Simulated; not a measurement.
Reaction (formal hydrolysis of the Sn–Cl bond): `CC1=CC(C)=[O+][Sn-]([Cl])[O]1` + H₂O → `CC1=CC(C)=[O+][Sn-]([OH])[O]1` + HCl

Isolated molecules relaxed with PBE0-D4/def2-TZVP; ΔE leaves out vibrations. CCSD(T)/CBS adds triple-zeta CCSD(T) − MP2 to the extrapolated MP2 energy (def2 sets, frozen cores). This one scheme is used for every species. Functionals use def2-TZVPP. B3LYP here is the variant with VWN-RPA as its local correlation; programs differ in this. HSE06 is defined as in plane-wave codes. Elements past krypton have def2 core potentials. For Sn outer-core shells are correlated without core-valence functions, which leaves a few kJ/mol of doubt a bond. One conformer a species, not always the lowest.

```csv
level,ΔE (kJ/mol),difference from CCSD(T)/CBS
LDA (SPW92),77.9,-5.7
PBE-D4,80.6,-3.0
revPBE-D4,80.6,-3.0
BLYP-D4,78.1,-5.5
r2SCAN-D4,82.1,-1.5
B97M-V,82.4,-1.2
B3LYP-D4,83.4,-0.2
r2SCANh-D4,84.4,0.8
r2SCAN0-D4,87.5,3.9
HSE06-D4,87.7,4.1
BHLYP-D4,89.7,6.1
ωB97X-V,79.3,-4.3
ωB97M-V,81.1,-2.5
B2PLYP,78.6,-5.0
PBE-QIDH,85.4,1.8
PBE,78.3,-5.3
revPBE,78.2,-5.4
r2SCAN,81.5,-2.1
PBE0,84.9,1.3
B3LYP,79.4,-4.2
r2SCANh,83.7,0.1
r2SCAN0,86.7,3.1
HSE06,85.4,1.8
BHLYP,84.8,1.2
CAM-B3LYP,76.2,-7.4
LC-ωPBE,76.6,-7.0
HF/def2-SVP,95.1,11.5
MP2/def2-SVP,73.4,-10.2
CCSD/def2-SVP,74.7,-8.9
CCSD(T)/def2-SVP,72.9,-10.7
HF/def2-TZVPP,90.2,6.6
MP2/def2-TZVPP,80.5,-3.1
SCS-MP2/def2-TZVPP,77.5,-6.1
CCSD/def2-TZVPP,77.9,-5.7
CCSD(T)/def2-TZVPP,76.6,-7.0
HF/def2-QZVPP,90.3,6.7
MP2/def2-QZVPP,84.6,1.0
HF/CBS(def2),90.3,6.7
MP2/CBS(def2),87.6,4.0
CCSD/CBS(def2),85.0,1.4
CCSD(T)/CBS,83.6,0
```

Largest T1 diagnostic among the species: 0.017.

From BLYP to BHLYP (50 % exact exchange), in def2-TZVPP and without D4, ΔE moves by +11.1 kJ/mol. At CCSD(T), def2-SVP lies −10.7 kJ/mol from the extrapolated value and def2-TZVPP −7.0 kJ/mol.

CCSD(T)/CBS has its own doubt, a few kJ/mol and more with outer-core shells, so smaller differences from it don't rank the levels.

Wall-clock times of runs on species here (2 to 17 atoms): PBE0-D4/def2-TZVP vibrational analysis (2 runs), 0.8 to 1.5 s each on 2 threads; BHLYP-D4/def2-TZVPP single point (4 runs), 0.25 to 8.5 s each on 2 to 5 threads, plus one NVIDIA H100 GPU for 2 of the runs; r2SCAN0-D4/def2-TZVPP single point (4 runs), 0.4 to 12 s each on 2 to 5 threads, plus one NVIDIA H100 GPU for 2 of the runs; PBE0-D4/def2-TZVP relaxation (4 runs), 0.65 s to 1.8 min each on 2 to 5 threads, plus one NVIDIA H100 GPU for 2 of the runs. The processor was AMD EPYC 7R13 (where recorded). Some hosts and some GPUs were shared with other jobs. The program was a development build.
